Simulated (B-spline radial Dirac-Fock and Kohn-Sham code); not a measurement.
# U⁸³⁺: scattering cross sections and density moments

System: the U⁸³⁺ ion, 1s2 2s2 2p5.

Model: relativistic Hartree-Fock (Dirac-Fock) wave functions, averaged over the configuration. Program: a B-spline atomic structure program.

| Item | Value |
| --- | --- |
| Sum of ⟨r⟩ | 0.3950 bohr |
| Sum of ⟨r²⟩ | 0.02423 bohr² |
| Sum of ⟨1/r⟩ | 438.17 per bohr |
| Langevin diamagnetic susceptibility | -0.0192 × 10⁻⁶ cm³/mol |
| Lamb shielding (α²/3)Σ⟨1/r⟩ | 7778 ppm |

Coherent scattering is the Thomson cross section weighted by f₀², without anomalous dispersion; incoherent scattering is Klein-Nishina weighted by S. The Lamb formula is the non-relativistic shielding expression. Electron correlation is left out. A dash stands where the photon energy is too low for the approximation behind that column; near and below the binding energies the other columns are rough too.

```csv
hν (keV),coherent (b),incoherent (b),incoherent per electron (b)
5,53.71,–,–
10,53.20,–,–
20,51.22,–,–
30,48.20,–,–
50,40.35,–,–
100,22.48,–,–
500,2.022,2.195,0.244
1000,0.5750,1.766,0.196
```

Values without a named source are computed, but for edge energies of neutral atoms, which are taken from tables.
